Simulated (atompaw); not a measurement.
**Logarithmic derivatives: Pu, PAW (atompaw)**

| Property | Result |
| --- | --- |
| Element | Pu (Z = 94) |
| Generator | atompaw 4.2.0.5 |
| Type | PAW |
| Functional | LDA (PW92) |
| Relativity | scalar-relativistic |
| Frozen core | [Xe] 4f14 |
| Valence charge | 26 |
| Reference configuration | 5d10 5f6 6s2 6p6 6d0 7s2 7p0 |
| Partial waves | 6s (bound): rc 1.90 bohr; 7s (bound): rc 2.40 bohr; 6p (bound): rc 2.40 bohr; 7p (bound, empty): rc 2.40 bohr; 5d (bound): rc 1.00 bohr; 6d (bound, empty): rc 2.40 bohr; 5f (bound): rc 1.20 bohr; 5f channel at 0.15 Ry: rc 2.40 bohr |
| Local potential | bessel scheme, radius 2.25 bohr |
| Core correction | smooth core density matched at 1.35 bohr |
| Augmentation charge | sinc compensation charge, radius 2.35 bohr; PAW radius 2.40 bohr; waves and projectors: custom polynom vanderbiltortho |

The phase is arctan(r·u′/u) with u = r·R(r), unwrapped; energies in Ry, scanned from -10 to 5 Ry. A pole is an energy at which the radial function vanishes at the test radius. The pseudo phase is shifted by a multiple of π to meet the all-electron one at the reference energy, and phase errors are pseudo minus all-electron; the curves can meet again beyond the range given. Levels narrower than the energy grid can be missing from the lists of poles.

For each channel, where are the poles, and over which energies does the pseudopotential scatter like the atom?

```json
{"channel": "s", "radius (bohr)": "2.41", "reference energy (Ry)": "-0.30", "poles, all-electron": "-3.30", "poles, pseudo": "-3.30", "unbroken range about the reference energy with phases within 0.05 rad": "the whole range", "phase error 1 Ry above the reference energy (rad)": "-0.003"}
{"channel": "p", "radius (bohr)": "2.41", "reference energy (Ry)": "-0.08", "poles, all-electron": "-0.76", "poles, pseudo": "-0.76", "unbroken range about the reference energy with phases within 0.05 rad": "below 3.3", "phase error 1 Ry above the reference energy (rad)": "-0.000"}
{"channel": "d", "radius (bohr)": "2.41", "reference energy (Ry)": "-0.11", "poles, all-electron": "-7.78, 2.46", "poles, pseudo": "-7.78, 2.56", "unbroken range about the reference energy with phases within 0.05 rad": "below 4.7", "phase error 1 Ry above the reference energy (rad)": "+0.004"}
{"channel": "f", "radius (bohr)": "2.41", "reference energy (Ry)": "-0.16", "poles, all-electron": "0.15", "poles, pseudo": "0.15, 3.15", "unbroken range about the reference energy with phases within 0.05 rad": "below 1.5", "phase error 1 Ry above the reference energy (rad)": "-0.003"}
```

Phases in the p channel:

| E (Ry) | all-electron | pseudo |
| --- | --- | --- |
| -10.00 | 1.429 | 1.429 |
| -9.76 | 1.427 | 1.427 |
| -9.52 | 1.424 | 1.424 |
| -9.28 | 1.422 | 1.422 |
| -9.04 | 1.420 | 1.420 |
| -8.80 | 1.417 | 1.417 |
| -8.56 | 1.414 | 1.414 |
| -8.32 | 1.412 | 1.411 |
| -8.08 | 1.409 | 1.408 |
| -7.84 | 1.405 | 1.405 |
| -7.60 | 1.402 | 1.402 |
| -7.36 | 1.398 | 1.398 |
| -7.12 | 1.394 | 1.394 |
| -6.88 | 1.390 | 1.390 |
| -6.64 | 1.385 | 1.385 |
| -6.40 | 1.381 | 1.380 |
| -6.16 | 1.375 | 1.375 |
| -5.92 | 1.369 | 1.369 |
| -5.68 | 1.363 | 1.363 |
| -5.44 | 1.355 | 1.355 |
| -5.20 | 1.347 | 1.347 |
| -4.96 | 1.338 | 1.338 |
| -4.72 | 1.327 | 1.327 |
| -4.48 | 1.315 | 1.315 |
| -4.24 | 1.300 | 1.300 |
| -4.00 | 1.282 | 1.282 |
| -3.76 | 1.260 | 1.260 |
| -3.52 | 1.232 | 1.232 |
| -3.28 | 1.194 | 1.194 |
| -3.04 | 1.140 | 1.140 |
| -2.80 | 1.057 | 1.057 |
| -2.56 | 0.913 | 0.913 |
| -2.32 | 0.615 | 0.615 |
| -2.08 | -0.046 | -0.046 |
| -1.84 | -0.820 | -0.820 |
| -1.60 | -1.204 | -1.204 |
| -1.36 | -1.382 | -1.382 |
| -1.12 | -1.482 | -1.482 |
| -0.88 | -1.546 | -1.546 |
| -0.64 | -1.592 | -1.592 |
| -0.40 | -1.628 | -1.628 |
| -0.16 | -1.658 | -1.658 |
| 0.08 | -1.685 | -1.685 |
| 0.32 | -1.710 | -1.710 |
| 0.56 | -1.734 | -1.734 |
| 0.80 | -1.759 | -1.759 |
| 1.04 | -1.785 | -1.785 |
| 1.28 | -1.813 | -1.814 |
| 1.52 | -1.846 | -1.846 |
| 1.76 | -1.883 | -1.884 |
| 2.00 | -1.929 | -1.931 |
| 2.24 | -1.987 | -1.990 |
| 2.48 | -2.063 | -2.068 |
| 2.72 | -2.167 | -2.176 |
| 2.96 | -2.317 | -2.335 |
| 3.20 | -2.543 | -2.577 |
| 3.44 | -2.873 | -2.933 |
| 3.68 | -3.287 | -3.365 |
| 3.92 | -3.671 | -3.745 |
| 4.16 | -3.950 | -4.009 |
| 4.40 | -4.135 | -4.182 |
| 4.64 | -4.260 | -4.298 |
| 4.88 | -4.348 | -4.380 |

Run time: the atompaw run behind this took 15 s (wall time) on one thread (processor not recorded).
